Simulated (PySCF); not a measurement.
Intended: C₄H₈, charge +1, doublet, geometry from GFN2-xTB (a state made from the parent by changing its charge; the spin is typed, not shown lowest), B3LYP/6-31G, IEF-PCM(water) (PySCF).

Input for PySCF:
```python
from pyscf import gto, scf, dft, solvent

mol = gto.Mole()
mol.atom = '''
    C    -1.135776   -0.866780    0.114755
    C    -0.009413    0.060117    0.006364
    C     1.340407   -0.440126   -0.253105
    C    -0.222653    1.422006    0.150535
    H    -1.315075   -1.071134    1.181724
    H    -0.938860   -1.828145   -0.356361
    H    -2.071633   -0.432180   -0.241682
    H     1.458563   -1.491018    0.004992
    H     2.111966    0.174591    0.214413
    H     1.538854   -0.358063   -1.333020
    H     0.560879    2.140365   -0.043314
    H    -1.180084    1.814283    0.461957
'''
mol.basis = '6-31g'
mol.charge = 1
mol.spin = 1
mol.verbose = 3
mol.build()

mf = dft.UKS(mol)
mf.xc = 'b3lyp'
mf = mf.PCM()
mf.with_solvent.method = 'IEF-PCM'
mf.with_solvent.eps = 1.78
mf.kernel()
```

The log (banner, timings and long lists left out):

```
WARN: PCM is an experimental feature. It is still in testing.
Features and APIs may be changed in the future.

converged SCF energy = -156.907268707012  <S^2> = 0.75174866  2S+1 = 2.0017479
```

### Question
What went wrong, and how is it mended?

### Answer
The optical dielectric constant of water was typed for the static one. The run ends without an error, but with the wrong result: -156.90727 Eh against -156.95993 Eh for the correct input (33.04 kcal/mol). Mend: 78.3553.
```diff
 mf.with_solvent.method = 'IEF-PCM'
-mf.with_solvent.eps = 1.78
+mf.with_solvent.eps = 78.3553
 mf.kernel()
```
